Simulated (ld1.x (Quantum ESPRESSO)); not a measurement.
## Wu–Cohen TM semilocal dataset for bismuth, scalar-relativistic all-electron reference.

ld1.x (Quantum ESPRESSO) 7.5 input, shortened:

```
&input
   title='Bi', zed=83., rel=1, dft='WC', iswitch=3,
   config='[Xe] 4f14 5d10 6s1.5 6p3.5'
 /
 &inputp
   pseudotype=1, tm=.true., lloc=0,
   nlcc=.false.
 /
3
5P  2  1   6.00   0.00  1.55  1.55  0.0
5D  3  2  10.00   0.00  1.10  1.10  0.0
5S  1  0   2.00   0.00  1.25  1.25  0.0
 &test
   configts(1)='5s2 5p6 5d10 6s1.5 6p3.5'
 /
```

Occupied shells without a wave of their own: 6p, 6s. They enter only through the test configuration that unscreens the potential.

All-electron outer shells of the reference configuration (Wu–Cohen, scalar-relativistic, ld1.x):

```json
{"shell": "4d", "level (eV)": "-430.88", "outermost node (bohr)": "0.19", "outermost maximum (bohr)": "0.38"}
{"shell": "5s", "level (eV)": "-158.68", "outermost node (bohr)": "0.44", "outermost maximum (bohr)": "0.77"}
{"shell": "4f", "level (eV)": "-153.50", "outermost node (bohr)": "–", "outermost maximum (bohr)": "0.34"}
{"shell": "5p", "level (eV)": "-96.69", "outermost node (bohr)": "0.48", "outermost maximum (bohr)": "0.86"}
{"shell": "5d", "level (eV)": "-27.85", "outermost node (bohr)": "0.51", "outermost maximum (bohr)": "1.03"}
{"shell": "6s", "level (eV)": "-15.06", "outermost node (bohr)": "0.98", "outermost maximum (bohr)": "1.86"}
{"shell": "6p", "level (eV)": "-4.94", "outermost node (bohr)": "1.14", "outermost maximum (bohr)": "2.44"}
```

Does the generator finish with these settings?

Yes, a potential is produced.

Estimate the cutoffs (Ry, on a coarse ladder) from which the occupation-weighted sum of valence levels, in a spherical-Bessel basis at the reference potential, stays within 10 and 1 mRy of its value at 400 Ry.

110 Ry and 180 Ry.

Tests: 5s2 5p6 5d10 6s2 6p3; 5s2 5p6 5d10 6s2 6p2; 5s2 5p6 5d10 6s2 6p1; 5s2 5p6 5d10 6s2 6p2.5; 5s2 5p5 5d10 6s2 6p3; 5s2 5p6 5d10 6s1 6p0; 5s1 5p6 5d10 6s2 6p3. Which has the largest error in its energy relative to the reference configuration, and how large is it?

5s2 5p6 5d10 6s1 6p0, with -10107 meV (all-electron minus pseudo) on +87.13 eV.

The run behind this needed 1.9 s of wall time on one thread (processor not recorded).
